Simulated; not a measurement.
```yaml
crystal:
  periodic: [false, false, false]
  atoms:
    - {symbol: C, position_ang: [3.693017, -0.735409, 0.235721]}
    - {symbol: C, position_ang: [3.709098, 0.657682, 0.211818]}
    - {symbol: C, position_ang: [2.493973, 1.396637, 0.125464]}
    - {symbol: C, position_ang: [1.281091, 0.703557, 0.064757]}
    - {symbol: C, position_ang: [1.264555, -0.730325, 0.089132]}
    - {symbol: C, position_ang: [2.461135, -1.448689, 0.174115]}
    - {symbol: C, position_ang: [-0.135590, -1.170696, 0.012434]}
    - {symbol: C, position_ang: [-0.795813, -2.416063, -0.005592]}
    - {symbol: C, position_ang: [-2.205315, -2.431620, -0.090344]}
    - {symbol: C, position_ang: [-2.973620, -1.248026, -0.157441]}
    - {symbol: C, position_ang: [-2.329969, 0.024473, -0.140868]}
    - {symbol: C, position_ang: [-2.944113, 1.310197, -0.200343]}
    - {symbol: C, position_ang: [-2.148697, 2.477370, -0.172866]}
    - {symbol: C, position_ang: [-0.739898, 2.432189, -0.087256]}
    - {symbol: C, position_ang: [-0.108547, 1.173234, -0.027195]}
    - {symbol: C, position_ang: [-0.923232, 0.009682, -0.055821]}
    - {symbol: H, position_ang: [4.637036, -1.295485, 0.302653]}
    - {symbol: H, position_ang: [4.665821, 1.197790, 0.259811]}
    - {symbol: H, position_ang: [2.521611, 2.496642, 0.107450]}
    - {symbol: H, position_ang: [2.463402, -2.549011, 0.193905]}
    - {symbol: H, position_ang: [-0.240621, -3.364540, 0.044536]}
    - {symbol: H, position_ang: [-2.725719, -3.400791, -0.104790]}
    - {symbol: H, position_ang: [-4.070619, -1.313169, -0.222504]}
    - {symbol: H, position_ang: [-4.039355, 1.398394, -0.267799]}
    - {symbol: H, position_ang: [-2.646645, 3.457239, -0.220069]}
    - {symbol: H, position_ang: [-0.162959, 3.368758, -0.068909]}
basis:
  gaussian: {orbitals: def2-TZVP, initial_orbitals: start.molden}
total_charge: 1
magnetization: {spin_polarized: true, initial_magnetization: 1}
hamiltonian: {xc: pbe0, dispersion: d4}
scf: {omitted_lower_state_checks: [starts]}
output: {orbitals: {seedname: orbitals}}
```

The file start.molden holds the orbitals of an earlier run on this structure, at another level or in another basis.

```sh
$ dft run in.yaml --threads 4 --pin off --events-out ev --progress --plain --max-ram 6963MiB
```

Question: Does this run fit into the memory that it is given?

Answer: No. It has 556 basis functions, and the program plans for 10 GiB where 7 GiB are given.

Timing: the PBE0-D4/def2-TZVP single point behind this (26 atoms in its input) lasted 18 s of wall time on 4 threads of Arm Neoverse V1. The host was shared, and the program was a development build.
